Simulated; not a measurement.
The cluster B2O4H2. Charge 0, multiplicity 1. Geometry PBE0-D4/def2-SVP; atoms count from 1.

```tsv
atom	x (Å)	y (Å)	z (Å)
B1	-0.442	-0.490	0.289
B2	0.596	1.327	-0.285
O3	-1.301	-1.343	0.867
O4	1.226	0.318	-0.967
O5	-0.428	0.872	0.493
O6	0.550	-0.884	-0.595
H7	-1.164	-2.260	0.608
H8	0.963	2.460	-0.410
```

The structure holds one bond between oxygen atoms, so isomers without such links may lie far lower. The structure comes from a short search, and lower isomers may exist.

Question: Estimate the Mulliken populations from the PBE0/def2-TZVP orbitals of the program.

Answer: 
```csv
atom,charge (e)
B1,0.35
B2,0.23
O3,-0.39
O4,-0.12
O5,-0.29
O6,-0.16
H7,0.34
H8,0.05
```
Mulliken values and Mayer orders depend strongly on the basis.

Question: And the Mayer bond orders between bonded heavy atoms (over 0.3)?

Answer: B1–O3 1.37 (1.34 Å); B1–O5 1.17 (1.38 Å); B1–O6 1.19 (1.39 Å); B2–O4 1.26 (1.37 Å); B2–O5 1.22 (1.36 Å); O4–O6 0.84 (1.43 Å).
